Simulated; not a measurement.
Two isomers of C2H3NOSe: A = `[SeH]C1=NCO1`, B = `N=C1OC[Se]1`.

Program: an electronic-structure code. Geometries: PBE0-D4/def2-TZVP. ΔE: electronic, gas phase. CCSD(T)/CBS is the MP2 limit (def2-TZVPP, def2-QZVPP) plus CCSD(T) − MP2 in def2-TZVPP, frozen cores. Functionals use def2-TZVPP. B3LYP here is the variant with VWN-RPA as its local correlation; programs differ in this. For Se outer-core shells are correlated without core-valence functions, which leaves a few kJ/mol of doubt a bond. Scalar relativity is left out up to krypton. Each species was taken in one conformer, which may not be the lowest.

A:

```xyz
8

Se    1.631   -1.804   -0.351
C     0.483   -0.382    0.099
N     0.451    0.404    1.109
C    -0.700    0.980    0.425
O    -0.556    0.019   -0.678
H     0.907   -2.057   -1.602
H    -0.559    2.000    0.066
H    -1.655    0.841    0.933
```

B:

Z-matrix (Å, degrees):
```
C
Se 1 1.958
O 1 1.423 2 93.8
H 1 1.089 2 113.6 3 115.1
H 1 1.089 2 113.6 3 -115.1
C 2 1.945 1 67.3 3 0.0
N 6 1.241 2 139.1 1 -180.0
H 7 1.012 6 113.9 2 -0.0
```

**Question.** Which is lower in electronic energy at CCSD(T)/CBS, and by how much? (An estimate is asked.)

**Answer.** The calculation gave: B, by 14.8 kcal/mol.

**Question.** Give E(B) − E(A) in kcal/mol with PBE-D4, PBE0-D4, B3LYP-D4, B2PLYP, CCSD(T)/def2-TZVPP, r2SCAN-D4, ωB97M-V. (Best estimate.)

**Answer.** The calculation gave: PBE-D4 -16.4, PBE0-D4 -15.4, B3LYP-D4 -16.4, B2PLYP -15.4, CCSD(T)/def2-TZVPP -14.3, r2SCAN-D4 -16.2, ωB97M-V -14.3. None reverses the order clearly.

Largest T1 diagnostic: 0.014.

In def2-TZVPP, CCSD(T) changes the Hartree–Fock value by −1.3 kcal/mol (the triples alone add −0.4 kcal/mol) and MP2 changes it by −1.4 kcal/mol. From PBE to PBE0 (25 % exact exchange), in def2-TZVPP and without D4, E(B) − E(A) moves by +0.9 kcal/mol.

Wall-clock times of runs on species here (8 atoms): PBE-D4/def2-TZVPP single point (2 runs), 2 s each; PBE0-D4/def2-TZVPP single point (2 runs), 2.6 to 2.7 s each; r2SCAN-D4/def2-TZVPP single point (2 runs), 4.1 s each; wB97M-V/def2-TZVPP single point (2 runs), 9.5 to 10 s each; PBE0-D4/def2-TZVP relaxation (2 runs), 19 to 24 s each; CCSD(T)/def2-TZVPP single point (2 runs), 2.1 to 2.2 min each. They ran on 4 threads of Arm Neoverse V1. The hosts were shared, and the program was a development build.
